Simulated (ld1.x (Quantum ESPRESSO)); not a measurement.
PBE TM semilocal dataset for Se, scalar-relativistic all-electron reference.

The input file (ld1.x (Quantum ESPRESSO) 7.5):

```
&input
   title='Se', zed=34., rel=1, dft='PBE', iswitch=3,
   config='[Ar] 3d10 4s1 4p5',
   nld=2, rlderiv=1.95, eminld=-3.0, emaxld=5.0, deld=0.02
 /
 &inputp
   pseudotype=1, tm=.true., lloc=1,
   nlcc=.false.,
   file_pseudopw='Se.pp', file_wfcaegen='ae.wfc', file_wfcncgen='nc.wfc'
 /
2
4S  1  0   1.00   0.00  0.70  0.70  0.0
4P  2  1   5.00   0.00  1.80  1.80  0.0
 &test
   configts(1)='4s1 4p5'
 /
```

Command:

```bash
ld1.x < Se.in > Se.out
```

The program printed (shortened: banner, matrices, multipoles, cross overlaps and the repeated all-electron block are left out):

```
[... start of the log left out ...]

       Warning: n=2, l=1 expected 0 nodes, found 1
       Setting wfc to zero for this iteration
       (This warning will only be printed once per wavefunction)

     Message from routine run_pseudo:
     Warning: convergence not achieved
     Computing logarithmic derivative in   1.94918
     Computing the partial wave expansion
     R is outside the sphere for l=    0 j= 0.00
       no projector for channel:   1

     ---------------------- Testing the pseudopotential ----------------------

     Se
     scalar relativistic calculation

     atomic number is 34.00   valence charge is  6.00
     dft =PBE   lsd =0 sic =0 latt =0  beta=0.20 tr2=1.0E-14
     mesh =1211 r(mesh) =  99.34906 xmin = -7.00 dx = 0.01250

     n l     nl             e AE (Ry)        e PS (Ry)    De AE-PS (Ry)
     1 0     4S   1( 1.00)       -1.33128       -1.33128        0.00000
     2 1     4P   1( 5.00)       -0.52385       -0.00000       -0.52385  !

     eps = 3.0E-01  iter =201

     Etot =   -4859.131139 Ry,   -2429.565570 Ha,  -66111.847122 eV
     Etotps =          NaN Ry,            NaN Ha,            NaN eV

     Ekin =            NaN Ry,            NaN Ha,            NaN eV
     Encl =     -11.893012 Ry,      -5.946506 Ha,    -161.812671 eV
     Ehrt =       4.144019 Ry,       2.072009 Ha,      56.382244 eV
     Ecxc =      -1.490982 Ry,      -0.745491 Ha,     -20.285837 eV

     ---------------------- End of pseudopotential test ----------------------
```

The run took about 1.1 s on one core of a shared server CPU.
